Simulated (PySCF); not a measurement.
Molfile (atoms numbered from 1):
```
C2H5Br
     RDKit          3D

  8  7  0  0  0  0  0  0  0  0999 V2000
   -0.7813    0.2135   -0.0059 C   0  0  0  0  0  0  0  0  0  0  0  0
    0.6131   -0.3600    0.0356 C   0  0  0  0  0  0  0  0  0  0  0  0
    1.9738    1.0092   -0.2355 Br  0  0  0  0  0  0  0  0  0  0  0  0
   -0.9921    0.6823   -0.9779 H   0  0  0  0  0  0  0  0  0  0  0  0
   -1.5160   -0.5925    0.1541 H   0  0  0  0  0  0  0  0  0  0  0  0
   -0.9259    0.9706    0.7783 H   0  0  0  0  0  0  0  0  0  0  0  0
    0.7819   -1.1039   -0.7538 H   0  0  0  0  0  0  0  0  0  0  0  0
    0.8464   -0.8190    1.0051 H   0  0  0  0  0  0  0  0  0  0  0  0
  1  2  1  0
  2  3  1  0
  1  4  1  0
  1  5  1  0
  1  6  1  0
  2  7  1  0
  2  8  1  0
M  END
```

No relativistic terms, averaged over atoms made equivalent by symmetry, fast rotation or ring inversion, one conformer, no solvent model. Geometry from PBE0-D3(BJ)/def2-SVP; NMR shieldings at PBE0/pcSseg-1/GIAO; PySCF 2.14.0 with density-fitted response routines.

Shifts are taken against calculated references (same method and geometry level): $^{13}$C (184.41 ppm) and $^{1}$H (31.27 ppm) vs TMS; $^{79}$Br (2584.45 ppm) against HBr.

```json
{"atoms": "H7/H8", "nucleus": "$^{1}$H", "count": "2", "Hirshfeld charge": "0.05", "δ (ppm)": "?"}
{"atoms": "C1", "nucleus": "$^{13}$C", "count": "1", "Hirshfeld charge": "-0.12", "δ (ppm)": "21.6"}
{"atoms": "C2", "nucleus": "$^{13}$C", "count": "1", "Hirshfeld charge": "-0.04", "δ (ppm)": "38.6"}
{"atoms": "Br3", "nucleus": "$^{79}$Br", "count": "1", "Hirshfeld charge": "-0.07", "δ (ppm)": "?"}
{"atoms": "H4/H5/H6", "nucleus": "$^{1}$H", "count": "3", "Hirshfeld charge": "0.05", "δ (ppm)": "1.45"}
```

Problem. Complete the table.

Solution. 
- H7/H8: 3.31 ppm, hydrogen on an sp3 CH2 bonded to Br; its carbon carries Br, an electronegative neighbour
- Br3: 296 ppm, bromine bonded to C

The calculation has no spin–orbit term, so carbons bonded to Br come out too deshielded (the heavy-atom effect is absent). Shifts are as computed. Against solution values, carbons near 30 ppm lie about +2 ppm off and those near 130 ppm about +4 ppm; carbons on Br a further +13 ppm. Of 246 compounds with measured shifts, 49 miss one by over three times the rms of a fit or turn the order of signals round; such compounds aren't used in these exercises.

Time and hardware: the PBE0/pcSseg-1 NMR shielding run behind this (8 atoms in its input) took 7.3 s on one thread of Intel Xeon at 2.3 GHz, with a peak memory of 0.49 GiB. The host was shared with other jobs, which can slow a run.
